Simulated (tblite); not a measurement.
C₂H₁₂O₂SeSi₃.
SMILES with atom numbers: `[OH:1][SiH2:2][O:3][C@H:4]([CH2:5][SiH3:6])[Se:7][SiH3:8]` (hydrogens: H9 on O1; H10, H11 on Si2; H12 on C4; H13, H14 on C5; H15, H16, H17 on Si6; H18, H19, H20 on Si8)

Computed with GFN2-xTB (tblite), gas phase: L-BFGS steps from a force-field or distance-geometry start until the largest atomic force falls under 0.01 eV/Å.

Geometry at step 1:
```
atom  x, y, z in Å
O1     -1.5149   -2.8636    1.0033
Si2    -1.3071   -2.3708   -0.5853
O3     -0.0878   -1.2273   -0.7294
C4     -0.3494   -0.0236   -0.0706
C5     -0.3802    1.1451   -1.0197
Si6    -0.7502    2.7724   -0.1194
Se7     1.0759    0.2708    1.2386
Si8     3.1308   -0.2404    0.3794
H9     -2.3725   -2.6536    1.3773
H10    -1.0250   -3.5070   -1.4599
H11    -2.6137   -1.8047   -1.0303
H12    -1.3322   -0.1079    0.4479
H13    -1.1854    0.9231   -1.7219
H14     0.5679    1.2113   -1.5701
H15    -0.8136    2.5815    1.3314
H16     0.2789    3.7638   -0.4269
H17    -2.0455    3.2781   -0.5910
H18     3.0152   -0.8868   -0.9353
H19     3.9884    0.9615    0.3284
H20     3.7151   -1.2112    1.3310
```

**Question.** Give the atomic forces at this geometry.

**Answer.** 
```
atom  Fx (eV/Å)  Fy (eV/Å)  Fz (eV/Å)
  O1     -0.063      0.639     -1.315
 Si2      0.039     -0.209      0.448
  O3     -1.267     -0.867      0.211
  C4      0.055     -0.220     -0.420
  C5     -0.176     -0.017     -0.259
 Si6     -0.114      0.356      0.199
 Se7      0.237     -0.005      0.874
 Si8      0.142     -0.404     -0.156
  H9      0.257     -0.214      0.108
 H10      0.368      0.339      0.299
 H11      0.402      0.085      0.172
 H12      0.742      0.373      0.198
 H13      0.108      0.064     -0.306
 H14     -0.248     -0.159      0.057
 H15     -0.081      0.025     -0.065
 H16      0.072     -0.029     -0.036
 H17      0.005     -0.054     -0.004
 H18     -0.071      0.197      0.165
 H19     -0.275     -0.137     -0.012
 H20     -0.131      0.237     -0.157
```

The largest, 1.55 eV/Å, acts on O3; the rms over all components is 0.370 eV/Å. The forces sum to zero within rounding, as they must for an isolated molecule in no field.

**Question.** Give the force on O3 in Eh/bohr and in nN.

**Answer.** 1.550 eV/Å ÷ 51.422 = 0.03014 Eh/bohr, and 1.550 eV/Å × 1.602 = 2.48 nN.

**Question.** How far is this geometry from the end of the optimisation?

**Answer.** 0.664 eV above it, and 1.074 Å rms away after alignment. The bonds farthest from their final lengths, with half the difference of the two atoms' forces along the bond (positive lengthens):

```csv
bond,now (Å),final (Å),force along bond (eV/Å)
Si2–O3,1.678,1.619,-0.69
O1–Si2,1.676,1.625,-0.95
Si2–H11,1.492,1.463,-0.06
C4–Se7,1.958,1.982,+0.52
Si8–H20,1.480,1.461,-0.26
C4–H12,1.114,1.097,-0.18
```

The angle farthest from its final value is C4–Se7–Si8, 111.7° against 93.4°.

Of the 6 listed bonds off by 0.010 Å or more, this force points towards the final length in 6.

What follows is the cost of the whole relaxation. Time: 5.7 s. Hardware: Arm Neoverse N1, one thread, no GPU, shared host.
